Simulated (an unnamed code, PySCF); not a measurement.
In(H)(vinyl)(OH) (C2H5InO), SMILES C=[CH][InH][OH].

Geometry optimised at PBE0-D3(BJ)/def2-SVP. The structure was generated by enumeration; whether it is a known compound was not checked. The def2 effective core potentials stand for the cores of In; spin–orbit coupling is left out. Other conformers were not sampled.

Vertical ionisation energy (IE) and electron affinity (EA) in eV. Rows of orbital energies are one-electron estimates. Where ΔSCF, EOM or ADC give a negative EA the extra electron is unbound and the value depends on the basis.

| level | IE | EA |
|---|---|---|
| −ε(HOMO), −ε(LUMO), M06-2X/def2-TZVP (PySCF) | 9.02 | 0.99 |
| −ε(HOMO), −ε(LUMO), PBE/def2-TZVP (PySCF) | 6.48 | 2.31 |
| ΔSCF, PBE0/def2-SVPD (unnamed code), final states of multiplicity 2 and 2 | 9.86 | 0.04 |
| ΔSCF, PBE/def2-SVPD (unnamed code), final states of multiplicity 2 and 2 | 9.53 | 0.09 |

Q: What vertical singlet–triplet gap does ΔSCF give with PBE0/def2-SVPD (unnamed code) and with PBE/def2-SVPD (unnamed code)? (Estimate from the structure and the level; the computed values follow.)

A: 3.99 and 4.07 eV (triplet above singlet where positive).
